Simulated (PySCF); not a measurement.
Predicted microwave data (PBE0/pcSseg-1 in PySCF (dipole) on a GFN2-xTB geometry, gas phase) for one isomer of C3H11OPSi3:

| Item | Value |
| --- | --- |
| Rotational constants | A = 1218, B = 639.4, C = 480.8 MHz |
| Dipole components | \|μa\| = 0.20 D, \|μb\| = 0.29 D, \|μc\| = 0.08 D |
| Inertial defect | -154.09 u·Å² |
| κ | -0.57 |

Question: Which structure is it? (One computed conformer of each.)
A. `[CH:1]#[C:2][Si@@H:3]([O:4][SiH3:5])[Si@@H:6]([CH3:7])[PH2:8]` with C2–Si3–O4–Si5 52°, C2–Si3–Si6–C7 -104°, Si3–Si6–P8–H 51° and 143°
B. `[CH2:1]=[CH:2][SiH2:3][P:4]([SiH3:5])[SiH2:6][CH:7]=[O:8]` with C1–C2–Si3–P4 135°, C2–Si3–P4–Si5 -86°, Si3–P4–Si6–C7 21°, P4–Si6–C7–O8 -18°

Answer: A. It is C#C[Si@@H](O[SiH3])[Si@@H](C)P, an asymmetric top, point group C1. The candidates at the same level (rigid rotor, commonest isotopes):

```
                        SMILES  A (MHz)  B (MHz)  C (MHz)  μa (D)  μb (D)  μc (D)  Δ (u·Å²)  point group           rotor
   C=C[SiH2]P([SiH3])[SiH2]C=O     1261    704.8    546.6    1.46    0.51    0.41   -193.09           C1  asymmetric top
C#C[Si@@H](O[SiH3])[Si@@H](C)P     1218    639.4    480.8    0.20    0.29    0.08   -154.09           C1  asymmetric top
```

`C=C[SiH2]P([SiH3])[SiH2]C=O` has C 14 % too high. No structure here is proved a minimum.

Time and hardware: of two timed runs behind this (PBE0/pcSseg-1 NMR shielding; inputs of 19 atoms), the shorter took 43 s of wall time and the longer 48 s, on one thread of Arm Neoverse V2. The hosts were shared, so the times are rough.
